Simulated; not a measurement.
Values are calculated unless marked as measured or tabulated.
Valence configurations of neutral uranium (all share [Rn]). Code: a radial shooting solver on a logarithmic mesh with Libxc functionals. Model: Dirac Kohn-Sham, PBE, spin-unpolarised, spherical densities, point nucleus; open shells fill j = l - 1/2 first. Energies are relative to 5f3 6d1 7s2; eigenvalues in eV.

| valence | E (eV) | e(5f5/2) | e(6d3/2) | e(7p1/2) | e(7s1/2) |
|---|---|---|---|---|---|
| 5f3 6d1 7s2 | 0.000 | -3.363 | -2.517 | - | -4.172 |
| 5f3 6d3 | 3.636 | -1.743 | -1.573 | - | - |
| 5f3 6d2 7s1 | 1.744 | -2.444 | -1.973 | - | -3.799 |
| 5f2 6d2 7s2 | 1.905 | -6.312 | -3.298 | - | -4.498 |
| 5f3 7s2 7p1 | 1.308 | -5.490 | - | -2.296 | -5.207 |
| 5f4 7s2 | 0.080 | -0.887 | - | - | -3.806 |
| 5f2 6d1 7s2 7p1 | 3.929 | -8.609 | -4.855 | -2.431 | -5.571 |
| 5f4 6d1 7s1 | 2.133 | -0.312 | -1.450 | - | -3.545 |
| 5f3 6d1 7s1.5 7p0.5 | 1.324 | -3.873 | -2.916 | -1.808 | -4.484 |
| 5f3 6d1 7s1 7p1 | 2.675 | -4.361 | -3.294 | -2.044 | -4.773 |

NIST lists [Rn] 5f3 6d1 7s2 as the ground configuration; this level of theory agrees among the configurations tried. The energies are those of spherical spin-averaged densities, not of single terms.

Run times: 10 timed runs behind this needed 0.21 to 0.33 s of wall time each (median 0.22 s), on one thread (processor not recorded).
